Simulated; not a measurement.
Reaction (formal exchange of groups at the Al–O bond): `[OH][AlH][Cl]` + `FC(F)(Cl)C[SiH3]` → `[SiH3][CH2][AlH][Cl]` + `OC(F)(F)Cl`

Calculated with an electronic-structure code (gas phase, PBE0-D4/def2-TZVP geometries, no zero-point term in ΔE). CCSD(T)/CBS is the MP2 limit (def2-TZVPP, def2-QZVPP) plus CCSD(T) − MP2 in def2-TZVPP, frozen cores. This one scheme is used for every species. DFT in def2-TZVPP. Each species was taken in one conformer, which may not be the lowest.

`[OH][AlH][Cl]`:

```xyz
5

O    -0.746    0.456    0.946
Al    0.392    0.142   -0.255
Cl    0.306   -1.659   -1.323
H    -1.452   -0.141    1.188
H     1.500    1.202   -0.556
```

`FC(F)(Cl)C[SiH3]`:

```xyz
11

F    -1.098    0.243    1.675
C    -0.358    1.003    0.849
F    -1.214    1.612    0.010
Cl    0.415    2.272    1.838
C     0.642    0.175    0.098
Si   -0.110   -1.197   -0.975
H     1.327   -0.273    0.821
H     1.231    0.841   -0.537
H    -0.860   -2.163   -0.137
H     1.027   -1.891   -1.633
H    -1.003   -0.621   -2.009
```

`[SiH3][CH2][AlH][Cl]`:

Z-matrix (Å, degrees):
```
Si
C 1 1.869
H 1 1.488 2 110.2
H 1 1.488 2 112.2 3 121.1
H 1 1.491 2 110.0 3 -118.7
Al 2 1.935 1 114.0 3 62.8
H 2 1.096 1 108.3 3 -175.7
H 2 1.096 1 107.9 3 -58.7
Cl 6 2.101 2 118.0 1 -83.0
H 6 1.577 2 124.7 1 96.3
```

`OC(F)(F)Cl`:

Z-matrix (Å, degrees):
```
C
F 1 1.344
F 1 1.344 2 105.8
O 1 1.342 2 111.6 3 -121.5
Cl 1 1.756 2 109.4 3 117.8
H 4 0.967 1 108.3 2 58.8
```

| level | ΔE (eV) |
| --- | --- |
| PBE | 1.29 |
| HF/def2-TZVPP | 1.41 |

Task: What does CCSD(T)/CBS give? (Best estimate.)

Result: the program gave: +1.47 eV. The listed levels differ from it by -0.18, -0.06 eV.

Largest T1 diagnostic among the species: 0.011.

CCSD(T)/CBS has its own doubt, a few kJ/mol and more with outer-core shells, so smaller differences from it don't rank the levels.

Wall-clock times of runs on species here (5 to 11 atoms): PBE0-D4/def2-TZVPP single point (4 runs), 0.9 to 8.5 s each on 2 to 4 threads; MP2/def2-QZVPP single point (3 runs), 15 to 47 s each on 2 to 4 threads; PBE0-D4/def2-TZVP vibrational analysis (3 runs), 18 s to 5.2 min each on 2 threads; CCSD(T)/def2-TZVPP single point (4 runs), 5.5 s to 6.2 min each on 2 to 4 threads. They ran on Arm Neoverse V1 or Intel Xeon Platinum 8259CL (where recorded). Some hosts were shared, and the program was a development build.
